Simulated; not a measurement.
`[F][Zn][BH][SiH3]` + `OC(F)[SiH3]` → `FC([SiH3])O[SiH3]` + `[BH2][Zn][F]`  (cleavage of the Si–B bond)

Isolated molecules relaxed with PBE0-D4/def2-TZVP; ΔE leaves out vibrations. CCSD(T)/CBS is the MP2 limit (def2-TZVPP, def2-QZVPP) plus CCSD(T) − MP2 in def2-TZVPP, frozen cores. Functionals use def2-TZVPP. Scalar relativity is left out up to krypton. One conformer a species, not always the lowest.

`[F][Zn][BH][SiH3]`:

Cartesian coordinates in Å:
```
F 3.863 -0.088 0.311
Zn 2.179 -0.271 -0.169
B 0.231 -0.464 -0.709
Si -1.272 0.382 0.306
H -0.031 -1.187 -1.628
H -2.536 0.562 -0.459
H -1.525 -0.607 1.401
H -0.909 1.675 0.947
```

`OC(F)[SiH3]`:

Cartesian coordinates in Å:
```
O 1.300 -0.938 0.290
C 0.049 -0.436 0.574
F -0.893 -1.469 0.564
Si -0.426 0.841 -0.768
H 1.612 -1.468 1.032
H -0.001 -0.018 1.589
H -0.339 0.194 -2.098
H -1.811 1.302 -0.500
H 0.508 1.992 -0.683
```

`FC([SiH3])O[SiH3]`:

```xyz
12

F    -1.498    0.861    0.005
C    -0.424    0.100   -0.456
Si   -1.054   -1.645   -0.922
O     0.524   -0.007    0.540
Si    1.336    1.294    1.183
H    -0.024    0.658   -1.316
H     0.089   -2.424   -1.462
H    -2.107   -1.514   -1.960
H    -1.596   -2.290    0.297
H     0.523    1.989    2.210
H     2.562    0.736    1.796
H     1.670    2.241    0.085
```

`[BH2][Zn][F]`:

Cartesian coordinates in Å:
```
B -0.559 -0.618 0.379
Zn 0.683 0.755 -0.463
F 1.758 1.943 -1.191
H -1.643 -0.316 0.783
H -0.238 -1.764 0.492
```

CCSD(T)/CBS gives -21.4 kcal/mol.

Q: Another level gave -21.4 kcal/mol. Which?
A. ωB97X-V/def2-TZVPP
B. MP2/def2-TZVPP
C. PBE-D4/def2-TZVPP
D. r2SCAN-D4/def2-TZVPP

A: A. ωB97X-V -21.4, PBE-D4 -16.0, MP2/def2-TZVPP -23.5, r2SCAN-D4 -19.8 kcal/mol.

Largest T1 diagnostic among the species: 0.016.

In def2-TZVPP, CCSD(T) changes the Hartree–Fock value by +5.1 kcal/mol (the triples alone add +0.6 kcal/mol) and MP2 by +3.1 kcal/mol. From PBE to PBE0 (25 % exact exchange), in def2-TZVPP and without D4, ΔE moves by −1.8 kcal/mol.

Wall-clock times of runs on species here (5 to 12 atoms): PBE-D4/def2-TZVPP single point (4 runs), 1.5 to 3.9 s each; PBE0-D4/def2-TZVPP single point (4 runs), 1.4 to 4.1 s each; wB97X-V/def2-TZVPP single point (4 runs), 5 to 12 s each; MP2/def2-QZVPP single point (2 runs), 22 to 28 s each; PBE0-D4/def2-TZVP vibrational analysis (3 runs), 37 s to 2.4 min each; CCSD(T)/def2-TZVPP single point (2 runs), 1.7 to 4.1 min each. They ran on 2 to 4 threads of various Arm Neoverse processors. The hosts were shared, and the program was a development build.
